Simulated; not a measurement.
C3H3CuO⁻, that is Cu(CO)(vinyl) with one electron more. Total charge -1; doublet. Geometry r2SCAN-D4/def2-SVP, that of the neutral singlet; atoms count from 1.

| atom | x (Å) | y (Å) | z (Å) |
| --- | --- | --- | --- |
| Cu1 | 0.4668 | -0.9825 | -0.2551 |
| C2 | 0.9215 | -2.3921 | -1.2879 |
| O3 | 1.2099 | -3.2776 | -1.9447 |
| C4 | -0.0096 | 0.5051 | 0.8165 |
| C5 | -0.7501 | 1.5500 | 0.3917 |
| H6 | 0.3143 | 0.5759 | 1.8701 |
| H7 | -1.1435 | 1.6203 | -0.6320 |
| H8 | -1.0094 | 2.4009 | 1.0414 |

The highest occupied level of the charge -1 doublet lies above zero (up to 1.45 eV). By energy differences its removal costs 0.44 eV (vertical, to the charge 0 singlet, at PBE0-D4/def2-TZVPD); a positive level beside a positive removal energy at the same level points to self-interaction error.

(1) Estimate the Mulliken populations from the PBE0/def2-TZVPD orbitals of the program.

(2) Where does the spin sit?

(3) And the Mayer bond orders between bonded heavy atoms (over 0.3)?

## Answers

(1) 
```tsv
atom	charge (e)	spin (α − β)	d electrons
Cu1	-1.40	0.32	9.77
C2	0.58	0.38	–
O3	-0.33	0.19	–
C4	0.02	-0.02	–
C5	-0.45	0.14	–
H6	0.26	0.00	–
H7	0.14	0.00	–
H8	0.17	-0.01	–
```
Mulliken values and Mayer orders depend strongly on the basis. With diffuse functions, as here, like atoms can get unlike values, and bond orders can come out too low or too high.

(2) Summed by element: Cu 0.32, C 0.50, O 0.19, H -0.01, of 1 unpaired in all. Largest on single atoms: C2 0.38, Cu1 0.32, O3 0.19.

(3) Cu1–C4 0.77 (1.89 Å); C2–O3 2.00 (1.14 Å); C4–C5 1.74 (1.35 Å).
